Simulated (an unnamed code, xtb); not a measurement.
Stretching the H–H spacing in H6 ring (multiplicity 1 held). Energies count from the point at 0.900 Å.
Geometry at that point (charge 0, multiplicity 1):
```xyz
6

H      0.90000     0.00000     0.00000
H      0.45000     0.77942     0.00000
H     -0.45000     0.77942     0.00000
H     -0.90000     0.00000     0.00000
H     -0.45000    -0.77942     0.00000
H      0.45000    -0.77942     0.00000
```

R- and RO- levels are restricted; in cc, def2 and unpolarised 6-31G sets they are followed outwards from rest. Unrestricted levels (U-) break spin symmetry where that is lower. Curves can end on different states.

Codes used: unnamed code; xtb for the GFN methods. Values without a source in brackets are computed. The GFN methods have no spin term and hold the electronic entropy of 300 K.

Task: One of these levels gives 12.290 eV for the energy at R = 3.600 Å. Which one is it?
(A) GFN2-xTB
(B) R-HF/cc-pVDZ
(C) R-CCSD/cc-pVDZ
(D) U-SCS-MP2/cc-pVDZ

Result: A, GFN2-xTB. The others give 22.962 (R-HF/cc-pVDZ), 9.697 (U-SCS-MP2/cc-pVDZ), -4.091 (R-CCSD/cc-pVDZ). The negative R-CCSD value is a failure of the method, not the true energy of the stretched ring: coupled cluster on a closed-shell reference turns over as the bonds break and here falls far below the energy of six separate H atoms.

Doubts at one or more of the structures used: a restricted determinant that unrestricted orbitals would lower (R-HF/cc-pVDZ, R-CCSD/cc-pVDZ); a spin-contaminated determinant (U-SCS-MP2/cc-pVDZ); other coupled-cluster roots lie near (R-CCSD/cc-pVDZ); T1 above 0.05 (R-CCSD/cc-pVDZ).
